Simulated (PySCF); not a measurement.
Order these species by their calculated properties.

Each SMILES stands for a single optimised conformer of the isolated species, non-relativistic unless stated. Electronic properties by PySCF.

Dipoles, sizes and rotational constants follow the conformer. The torsions of the flexible species, by atom-mapped SMILES:
- `[CH3:1][Si:2]([CH3:3])([CH3:4])[Si:5]([CH3:6])([Cl:7])[Cl:8]`: C1–Si2–Si5–C6 60°
- `[CH3:1][CH2:2][CH2:3][c:4]1[cH:5][cH:6][cH:7][cH:8][cH:9]1`: C1–C2–C3–C4 -67°, C2–C3–C4–C5 97°
- `[CH2:1]=[CH:2][N:3]([SiH3:4])[C@@H:5]([CH3:6])[CH2:7][SiH3:8]`: C1–C2–N3–Si4 5°, C2–N3–C5–C6 -67°, N3–C5–C7–Si8 52°
- `[CH3:1]/[CH:2]=[CH:3]\[CH2:4][SiH2:5][SiH2:6][NH:7][CH3:8]`: C2–C3–C4–Si5 -96°, C3–C4–Si5–Si6 61°, C4–Si5–Si6–N7 -176°, Si5–Si6–N7–C8 -57°
- `[CH3:1][CH2:2][C@@H:3]1[CH2:4][C@H:5]1[N:6]([SiH3:7])[SiH3:8]`: C1–C2–C3–C4 154°, C4–C5–N6–Si7 151°
- `[CH2:1][CH2:2][c:3]1[cH:4][cH:5][n:6][cH:7][cH:8]1`: C1–C2–C3–C4 -84°
- `[NH2:1][CH2:2][C:3]1=[CH:4][C@@H:5]2[CH:6]=[CH:7][C:8]12`: N1–C2–C3–C4 109°, H–N1–C2–C3 59°, H–N1–C2–C3 -59°
- `[CH2:1][c:2]1[cH:3][cH:4][cH:5][c:6]([NH2:7])[cH:8]1`: H–N7–C6–C5 -162°, H–N7–C6–C5 -23°
- `[CH2:1]=[C:2]([CH3:3])[SiH2:4][CH2:5][N:6]([CH3:7])[SiH3:8]`: C1–C2–Si4–C5 115°, C2–Si4–C5–N6 -62°, Si4–C5–N6–C7 74°

The conformers of `C=CCC1=C(O[SiH2]O)[C@H]1F` and `C[C@@H]1C[SiH2]C/C(=C/Cl)C1` aren't listed.

**Question.** Rank by HOMO energy, lowest first (PBE0/pcSseg-1 at GFN2-xTB geometries).
A. `C=CN([SiH3])[C@@H](C)C[SiH3]`
B. `C/C=C\C[SiH2][SiH2]NC`
C. `CCCc1ccccc1`
D. `C=CCC1=C(O[SiH2]O)[C@H]1F`
E. `Cl[Si](Cl)([Si](C)(C)C)C`

**Answer.** E (-7.76 eV), D (-7.21 eV), C (-7.00 eV), B (-6.56 eV), A (-5.97 eV).

**Question.** By how much do the two ends of that ranking differ?

**Answer.** By 1.79 eV, between `C=CN([SiH3])[C@@H](C)C[SiH3]` and `C[Si](C)(C)[Si](C)(Cl)Cl`.

**Question.** Rank by HOMO–LUMO gap, highest first (PBE0/pcSseg-1 at GFN2-xTB geometries).
A. `C[Si](C)(C)[Si](C)(Cl)Cl`
B. `CC[C@@H]1C[C@H]1N([SiH3])[SiH3]`
C. `C/C=C\C[SiH2][SiH2]NC`
D. `C[C@H](N(C=C)[SiH3])C[SiH3]`
E. `C[C@@H]1C[SiH2]C/C(=C/Cl)C1`

**Answer.** A (7.75 eV), B (7.10 eV), E (6.71 eV), D (6.56 eV), C (6.40 eV).

**Question.** Rank by smallest rotational constant, highest first (GFN2-xTB).
A. `n1ccc(C[CH2])cc1` [radical]
B. `NCC1=C[C@@H]2C=C[C]12` [radical]
C. `[CH2]C1=CC(N)=CC=C1` [radical]
D. `CCCC1=CC=CC=C1`
E. `C([C@H](C)N([SiH3])C=C)[SiH3]`
F. `C=C(C)[SiH2]CN(C)[SiH3]`
G. `C[Si](C)(C)[Si](C)(Cl)Cl`

**Answer.** B (1.402 GHz), A (1.334 GHz), C (1.265 GHz), D (0.966 GHz), E (0.910 GHz), F (0.732 GHz), G (0.628 GHz).

**Question.** Give the two extremes of that set in cm⁻¹.

**Answer.** `C[Si](C)(C)[Si](C)(Cl)Cl`: 0.0210 cm⁻¹; `NCC1=C[C@@H]2C=C[C]12` [doublet state]: 0.0468 cm⁻¹.

**Question.** Rank by dipole moment, highest first (PBE0/pcSseg-1 at GFN2-xTB geometries).
A. `C=CN([SiH3])[C@H](C[SiH3])C`
B. `C=C(C)[SiH2]CN(C)[SiH3]`
C. `CCCc1ccccc1`
D. `C[Si](C)(C)[Si](C)(Cl)Cl`
E. `C/C=C\C[SiH2][SiH2]NC`

**Answer.** D (2.92 D), A (1.53 D), B (1.22 D), E (1.00 D), C (0.40 D).

**Question.** By how much do the two ends of that ranking differ?

**Answer.** By 2.52 D, between `C[Si](C)(C)[Si](C)(Cl)Cl` and `CCCc1ccccc1`.

Cost: 11 timed runs behind this (inputs of 16 to 23 atoms) needed 45 s to 2.7 min of wall time each (median 75 s), on one thread of various AMD EPYC, Arm Neoverse and Intel Xeon processors (where recorded). Some hosts were shared, so the times are rough.
